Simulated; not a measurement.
Candidate structures and what became of them. [Si(OH)4]+. Multiplicity 2 throughout.

Start A:

```xyz
9

O     -0.0481     0.0188     1.5766
Si    -0.0481     0.0188    -0.0481
O      1.4837     0.0188    -0.5897
O     -0.8140     1.3454    -0.5897
O     -0.8139    -1.3078    -0.5897
H     -0.6035    -0.6079     2.0304
H      2.1806    -0.2051     0.0199
H     -0.5181     2.1972    -0.2830
H     -0.8186    -1.4782    -1.5268
```
Charge +1, spin multiplicity 2.

Method: PBE0/def2-TZVP, unrestricted.

|  | start | first stationary point | final structure | point group | ΔE (kcal/mol) |
|---|---|---|---|---|---|
| A | ligands placed rigidly round Si2: tetrahedral | minimum | same bonds, four-coordinate with largest angles of 117° and 113°; against B: another conformation, H–O–Si–O torsions 0/20/47/92° against 29/32/82° | Cs | 1.1 |
| B | ligands placed rigidly round Si2: square pyramidal cap | minimum | same bonds, four-coordinate with largest angles of 124° and 112° | C2 | 0.0 |
| C | reference geometry (rough parent molecule geometry) | minimum | same bonds, four-coordinate with largest angles of 124° and 112° | C2 | 0.0 |
| D | ligands placed rigidly round Si2: square planar | minimum | same bonds, four-coordinate with largest angles of 124° and 112° | C2 | 0.0 |
| E | ligands placed rigidly round Si2: trigonal monopyramidal | minimum | same bonds, four-coordinate with largest angles of 124° and 112° | C2 | 0.0 |

ΔE is the electronic energy of the final structure above the lowest one found. Bonds are judged by distance (1.2 times the sum of covalent radii, 1.32 for bridging hydrogen, 1.5 where pieces are held stiffly; atoms across a flat four-ring of two O, N, S or halogen bridges, and doubly bridged s-block atoms, are not joined). A few starts can't show that the lowest structure is among them.
